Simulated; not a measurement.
Results of a calculation; reference values are marked as such.
All-electron atom: Sm V in [Xe] 4f2 6p2 (not the ground configuration).

Code: a radial shooting solver on a logarithmic mesh with Libxc functionals. Model: Dirac Kohn-Sham, PBE, spin-unpolarised, spherical densities, point nucleus; open shells fill j = l - 1/2 first.

Energy parts (eV):
total: -283784.00
kinetic: 307802.69
electron-nucleus: -690942.65
Hartree: 105697.73
exchange-correlation: -6341.77

Orbitals (lengths in bohr, moments of r in powers of bohr; r(90%) holds 90 % of the orbital's charge):
| orbital | occ. | eigenvalue (eV) | r(90%) |
|---|---|---|---|
| 1s1/2 | 2 | -46712.60 | 0.0411 |
| 2s1/2 | 2 | -7698.938 | 0.150 |
| 2p1/2 | 2 | -7300.500 | 0.133 |
| 2p3/2 | 4 | -6697.936 | 0.142 |
| 3s1/2 | 2 | -1755.528 | 0.374 |
| 3p1/2 | 2 | -1584.309 | 0.367 |
| 3p3/2 | 4 | -1462.364 | 0.385 |
| 3d3/2 | 4 | -1165.601 | 0.357 |
| 3d5/2 | 6 | -1139.160 | 0.363 |
| 4s1/2 | 2 | -414.0588 | 0.823 |
| 4p1/2 | 2 | -348.0274 | 0.851 |
| 4p3/2 | 4 | -320.4087 | 0.889 |
| 4d3/2 | 4 | -211.3556 | 0.966 |
| 4d5/2 | 6 | -206.2809 | 0.980 |
| 5s1/2 | 2 | -103.2456 | 1.82 |
| 5p1/2 | 2 | -82.6540 | 1.98 |
| 4f5/2 | 2 | -77.6290 | 1.24 |
| 5p3/2 | 4 | -77.4960 | 2.07 |
| 4f7/2 | 0 | -76.8605 | 1.25 |
| 5d3/2 | 0 | -47.4787 | 2.60 |
| 5d5/2 | 0 | -46.7640 | 2.63 |
| 6s1/2 | 0 | -37.0107 | 3.81 |
| 6p1/2 | 2 | -30.9080 | 4.22 |
| 6p3/2 | 0 | -29.7469 | 4.35 |
| 5f5/2 | 0 | -21.4987 | 4.39 |
| 5f7/2 | 0 | -21.4421 | 4.40 |
| 7p1/2 | 0 | -15.8663 | 7.34 |
| 7p3/2 | 0 | -15.4004 | 7.53 |

The highest occupied level is 6p1/2 at -30.908 eV. The configuration is held as typed, so some empty levels lie below it. Summed over all electrons, <r^2> = 48.42 bohr^2, which gives a Langevin (diamagnetic) susceptibility term of -38.4 x 10^-6 cm^3/mol. The density falls to 0.001 e/bohr^3 at r = 4.41 bohr.

The calculation behind this took 0.26 s (wall time) on one thread (processor not recorded).
